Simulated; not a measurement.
Values are calculated unless marked as measured or tabulated.
Ionisation ladder of uranium, from U44+ to U65+. Each ion is in the ground configuration listed by NIST, and IE = E(next ion) - E(this ion). Code: a radial shooting solver on a logarithmic mesh with Libxc functionals. Model: non-relativistic Kohn-Sham, LDA (Slater exchange, Perdew-Wang correlation), spin-unpolarised, spherical densities, point nucleus; relativity is left out, which matters for an element this heavy.

| species | configuration | E (hartree) | IE, Delta-SCF (eV) | -e(HOMO) (eV) | HOMO | <r> HOMO (bohr) | IE, NIST (eV) | kind | error (eV) |
|---|---|---|---|---|---|---|---|---|---|
| U44+ | [Kr] 4d10 4f2 | -24450.5606 | 2157.2 | 2119.1 | 4f | 0.298 | 2140 | theory | +17.2 |
| U45+ | [Kr] 4d10 4f1 | -24371.2866 | 2233.9 | 2195.3 | 4f | 0.295 | 2220 | theory | +13.9 |
| U46+ | [Kr] 4d10 | -24289.1936 | 2591.6 | 2556.2 | 4d | 0.322 | 2578 | theory | +13.6 |
| U47+ | [Kr] 4d9 | -24193.9548 | 2662.7 | 2627.0 | 4d | 0.320 | 2646 | theory | +16.7 |
| U48+ | [Kr] 4d8 | -24096.1022 | 2734.4 | 2698.5 | 4d | 0.318 | 2718 | theory | +16.4 |
| U49+ | [Kr] 4d7 | -23995.6153 | 2806.6 | 2770.4 | 4d | 0.317 | 2794 | theory | +12.6 |
| U50+ | [Kr] 4d6 | -23892.4734 | 2879.4 | 2842.9 | 4d | 0.315 | 2867 | theory | +12.4 |
| U51+ | [Kr] 4d5 | -23786.6563 | 2952.8 | 2916.0 | 4d | 0.313 | 2938 | theory | +14.8 |
| U52+ | [Kr] 4d4 | -23678.1441 | 3026.6 | 2989.6 | 4d | 0.311 | 3073 | theory | -46.4 |
| U53+ | [Kr] 4d3 | -23566.9171 | 3101.0 | 3063.8 | 4d | 0.310 | 3147 | theory | -46.0 |
| U54+ | [Kr] 4d2 | -23452.9561 | 3175.9 | 3138.4 | 4d | 0.308 | 3228 | theory | -52.1 |
| U55+ | [Kr] 4d1 | -23336.2421 | 3251.4 | 3213.6 | 4d | 0.306 | 3301 | theory | -49.6 |
| U56+ | [Kr] | -23216.7570 | 3534.1 | 3497.9 | 4p | 0.319 | 3602 | theory | -67.9 |
| U57+ | [Ar] 3d10 4s2 4p5 | -23086.8806 | 3606.8 | 3570.4 | 4p | 0.318 | 3675 | theory | -68.2 |
| U58+ | [Ar] 3d10 4s2 4p4 | -22954.3333 | 3679.7 | 3643.2 | 4p | 0.317 | 3753 | theory | -73.3 |
| U59+ | [Ar] 3d10 4s2 4p3 | -22819.1068 | 3752.8 | 3716.2 | 4p | 0.315 | 3827 | theory | -74.2 |
| U60+ | [Ar] 3d10 4s2 4p2 | -22681.1951 | 3825.9 | 3789.3 | 4p | 0.314 | 4214 | theory | -388.1 |
| U61+ | [Ar] 3d10 4s2 4p1 | -22540.5956 | 3898.9 | 3862.5 | 4p | 0.313 | 4299 | theory | -400.1 |
| U62+ | [Ar] 3d10 4s2 | -22397.3121 | 4084.9 | 4049.6 | 4s | 0.318 | 4513 | theory | -428.1 |
| U63+ | [Ar] 3d10 4s1 | -22247.1940 | 4153.9 | 4120.0 | 4s | 0.316 | 4598 | semi-emp. | -444.1 |
| U64+ | [Ar] 3d10 | -22094.5410 | 7419.8 | 7335.4 | 3d | 0.136 | 7393 | theory | +26.8 |
| U65+ | [Ar] 3d9 | -21821.8672 | 7589.6 | 7504.5 | 3d | 0.135 | 7550 | theory | +39.6 |

Reference values: NIST Atomic Spectra Database (exp. = measured, semi-emp. = semi-empirical, theory = theoretical value adopted there). The ionisation energy per charge of the ion left behind rises most, in proportion, at U64+ ([Ar] 3d10), from 64.905 to 114.15 eV. Relativity is left out here, which matters for elements this heavy. Spin polarisation and multiplet splitting are left out, so open shells lie too high by an amount that depends on their filling.

Beside tabulated values, note that spin-unpolarised runs miss the spin-polarisation part of the exchange energy of open shells.

Time and hardware: 23 timed runs behind this took 0.06 to 0.1 s of wall time each (median 0.08 s), on one thread (processor not recorded).
